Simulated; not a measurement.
Values are calculated unless marked as measured or tabulated.
Task: The polonium ion Po10+ is in [Xe] 4f14 5d6. Code: a radial shooting solver on a logarithmic mesh with Libxc functionals. Model: scalar-relativistic Kohn-Sham, BLYP, spin-polarised, spherical densities, finite nucleus; Fermi nuclear charge, rms radius of each element as measured or else 0.836 A^(1/3) + 0.57 fm. Open shells are filled with parallel spins first. One electron is removed from 5d, 4f, 5p, 5s in turn, with full relaxation. Which removal costs least, and what does each cost?

Result: 5d 187.27 eV; 5p 267.85 eV; 5s 337.42 eV; 4f 352.82 eV. The 5d electron leaves first.

Cost: 5 timed runs behind this needed 0.35 to 0.36 s of wall time each (median 0.35 s), on one thread (processor not recorded).
